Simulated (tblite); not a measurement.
Compound: C5H8O2.
Atom-mapped SMILES: `[CH3:1]/[CH:2]=[CH:3]\[C:4](=[O:5])[O:6][CH3:7]` (hydrogens: H8, H9, H10 on C1; H11 on C2; H12 on C3; H13, H14, H15 on C7)

Computed with GFN2-xTB (tblite), gas phase: nudged elastic band of 9 images (0 to 8), spring 0.2 eV/Å², climbing image at the end, force threshold 0.05 eV/Å. The top image wasn't refined or checked by frequencies; at this threshold it can lie a kcal/mol or more above the true saddle point of the method.

The band describes a rotation about C4–O6 (ester carbonyl carbon, ester single-bonded oxygen), followed by the dihedral C3–C4–O6–C7, from the optimised start (180°) to a second optimised geometry at 0°.

Q: How does the energy change from image to image?

A: 
```
image  dihedral (°)  E (eV)  C4–O6 (Å)  C3···C7 (Å)  largest true force (eV/Å)
    0           180   0.000      1.348         3.63                       0.01
    1          -171   0.024      1.349         3.62                       0.05
    2          -152   0.157      1.354         3.56                       0.16
    3          -122   0.434      1.371         3.39                       0.17
    4           -89   0.599      1.388         3.13                       0.02
    5           -53   0.504      1.364         2.98                       0.12
    6           -23   0.420      1.354         2.92                       0.05
    7           -11   0.364      1.354         2.86                       0.05
    8             0   0.339      1.353         2.84                       0.01
```

Barriers of this band. The top is image 4 at -89°: 0.599 eV forward and 0.260 eV back; the end lies 0.339 eV above the start. The central bond is 0.040 Å longer at the top than at the start.

Other torsions move too; by image: C2–C3–C4–O5 (0, -10, -12, -5, -1, -12, -17, -11, 1°).

Q: What rate follows at 298 K for crossing this barrier forward?

A: Taking the electronic barrier for the free energy of activation (no zero-point or entropy terms, transmission 1), rate = (kT/h)·exp(−ΔE/kT) ≈ 5 × 10^2 s⁻¹, whose inverse is 2 × 10^-3 s. An error of 1 kcal/mol in the barrier changes this by a factor of 5, and the method and the loose band can each miss by that much or more.

Q: How would the two end points share their population at 298 K, from these energies alone?

A: exp(−ΔE/kT) with ΔE = 0.339 eV gives 1.8e-06 for the higher one (end) against 1 for the lower, without vibrational, rotational or degeneracy terms.

The cost below is that of the whole band run. Time: 2.6 s wall; peak memory 0.18 GiB. Hardware: Intel Xeon 6975P-C, one thread (shared host).
